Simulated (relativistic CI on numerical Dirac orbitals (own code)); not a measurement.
Inner-shell lines of Yb56+

Method of calculation: Dirac-Coulomb-Breit CI, KLI orbitals optimised for each configuration, model QED (radiative potential, 1s self-energy scaled to tabulated hydrogen-like ionisation energies), valence Slater integrals scaled by 0.9 (own radial code, finite nucleus).

Configurations in the expansion (outside the closed core 1s2 2p6): 2s²3s²3p², 2s3s²3p³, 2s3s²3p²4p, 2s3s3p³4p, 2s²3s3p³, 2s3s3p⁴. Levels of other configurations are missing.

The table holds the strongest lines. The upper levels have an inner-shell vacancy. Auger decay, open to those above the ionisation limit, is not computed, and radiative decays to configurations outside the model are missing too. Absolute energies can be off by a few tenths of a per cent, and at this charge the scaling can make term splittings too narrow, so close lines can change order. LS names give the leading component, which can be well under half, for lower levels too. Brackets number the levels in order of energy.

```tsv
E (eV)	Upper	Lower	A (s⁻¹)	gA (s⁻¹)
8896.2	2s3s²3p³ ³P°2 [16]	2s²3s²3p² ¹D2 [3]	2.05e+14	1.03e+15
8897.0	2s3s3p⁴ ³D3 [34]	2s²3s3p³ ³P°2 [14]	2.67e+14	1.87e+15
8901.1	2s3s²3p³ ³D°3 [20]	2s²3s²3p² ³P2 [6]	2.77e+14	1.94e+15
8901.6	2s3s3p⁴ ³P2 [25]	2s²3s3p³ ³D°3 [9]	2.92e+14	1.46e+15
8901.7	2s3s²3p³ ¹P°1 [17]	2s²3s²3p² ¹D2 [3]	3.66e+14	1.10e+15
8903.0	2s3s3p⁴ ⁵P3 [24]	2s²3s3p³ ⁵S°2 [8]	2.19e+14	1.53e+15
8904.5	2s3s²3p³ ³P°2 [16]	2s²3s²3p² ³P1 [2]	2.09e+14	1.05e+15
9173.6	2s3s3p⁴ ³D1 [27]	2s²3s3p³ ³D°1 [5]	5.58e+14	1.67e+15
9176.1	2s3s3p⁴ ¹P1 [37]	2s²3s3p³ ¹D°2 [13]	5.11e+14	1.53e+15
9176.4	2s3s²3p³ ¹P°1 [17]	2s²3s²3p² ³P0 [1]	4.11e+14	1.23e+15
9178.6	2s3s3p⁴ ³P2 [25]	2s²3s3p³ ³P°2 [4]	5.25e+14	2.62e+15
9179.1	2s3s²3p³ ³S°1 [19]	2s²3s²3p² ³P1 [2]	5.10e+14	1.53e+15
9180.3	2s3s3p⁴ ³D3 [34]	2s²3s3p³ ³D°3 [9]	3.03e+14	2.12e+15
9180.6	2s3s²3p³ ¹D°2 [21]	2s²3s²3p² ¹D2 [3]	5.32e+14	2.66e+15
9181.9	2s3s3p⁴ ⁵P2 [32]	2s²3s3p³ ⁵S°2 [8]	3.04e+14	1.52e+15
9186.5	2s3s²3p³ ³P°2 [30]	2s²3s²3p² ³P2 [6]	3.26e+14	1.63e+15
9191.5	2s3s²3p³ ¹P°1 [31]	2s²3s²3p² ³P2 [6]	5.10e+14	1.53e+15
9193.8	2s3s3p⁴ ³S1 [40]	2s²3s3p³ ³P°2 [14]	5.17e+14	1.55e+15
9195.2	2s3s3p⁴ ³D2 [35]	2s²3s3p³ ³D°3 [9]	4.18e+14	2.09e+15
11683.6	2s3s²3p²4p ¹F°3 [62]	2s²3s²3p² ¹D2 [3]	1.74e+14	1.22e+15
```

The run behind this took 0.41 s (wall time) on one thread (processor not recorded).
